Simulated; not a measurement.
An input meant for Nb(CH2)Cl3 (CH₂Cl₃Nb) (charge 0, singlet; with a point charge).

```yaml
crystal:
  periodic: [false, false, false]
  atoms:
    - {symbol: Nb, position_ang: [0.039621, 0.072757, -0.712085]}
    - {symbol: C, position_ang: [0.021572, 0.033587, 1.189318]}
    - {symbol: H, position_ang: [-0.810309, 0.459899, 1.786012]}
    - {symbol: H, position_ang: [0.807583, -0.479717, 1.779881]}
    - {symbol: Cl, position_ang: [2.227079, -0.107206, -1.353306]}
    - {symbol: Cl, position_ang: [-1.216094, 1.875382, -1.345532]}
    - {symbol: Cl, position_ang: [-1.069462, -1.854681, -1.344278]}
basis:
  gaussian: {orbitals: def2-SVP, point_charges: [{charge: -1.00, position_ang: [5.082, 0.960, 0.632]}]}
hamiltonian: {xc: {name: HF}, pseudopotentials: {relativity: scalar}}
correlation: {method: rpa, electrons: outside_noble_gas}
kpoints: {mp_grid: {grid: [2, 2, 2]}}
```

```sh
$ dft run in.yaml --threads 4 --pin off --events-out ev --progress --plain --max-ram 3916MiB
```

Output, abridged:

```
Error: invalid value for `basis.gaussian`: such a run doesn't read kpoints; remove what it names
```

In this input the input holds a key that doesn't belong there. The program refused the input.

The run behind this (7 atoms in its input) lasted 0.05 s of wall time on 4 threads of Intel Xeon Platinum 8488C. The host was shared, so the time is rough. The program was a development build.
